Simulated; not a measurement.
Computed with an electronic-structure code on PBE0-D4/def2-TZVP structures; ΔE is electronic, products minus reactants. CCSD(T)/CBS adds triple-zeta CCSD(T) − MP2 to the extrapolated MP2 energy (def2 sets, frozen cores). This one scheme is used for every species. Functionals use def2-TZVPP. HSE06 is defined as in plane-wave codes. One conformer a species, not always the lowest.

`N[Si]1(F)CO1` + H₂ → `F[SiH]1CO1` + NH₃  (hydrogenolysis of the Si–N bond)

```
        level  ΔE (kJ/mol)
        HSE06         47.9
HF/def2-QZVPP         48.2
```

Problem. What does CCSD(T)/CBS give? (An estimate is asked.)

Solution. The calculation gave: +55.8 kJ/mol. The listed levels differ from it by -7.9, -7.6 kJ/mol.

Largest T1 diagnostic among the species: 0.013.

In def2-TZVPP, CCSD(T) changes the Hartree–Fock value by +6.0 kJ/mol (the triples alone add +1.8 kJ/mol) and MP2 changes it by +11.7 kJ/mol. At CCSD(T), def2-SVP lies −14.4 kJ/mol from the extrapolated value and def2-TZVPP −1.8 kJ/mol. Leaving LDA and LC-ωPBE aside and taking each functional with its dispersion term where it has one, the values, not all of them listed here, spread over 9.4 kJ/mol, from PBE-D4 to r2SCAN0-D4. LDA lies +10.7 kJ/mol from PBE without D4.

CCSD(T)/CBS has its own doubt, a few kJ/mol and more with outer-core shells, so smaller differences from it don't rank the levels.

Wall-clock times of runs on species here (2 to 9 atoms): CCSD(T)/def2-SVP single point (4 runs), 0.1 to 3.1 s each; PBE0-D4/def2-TZVP vibrational analysis (4 runs), 0.15 to 89 s each. They ran on 2 threads of various AMD EPYC, Arm Neoverse and Intel Xeon processors (where recorded). Some hosts were shared with other jobs. The program was a development build.
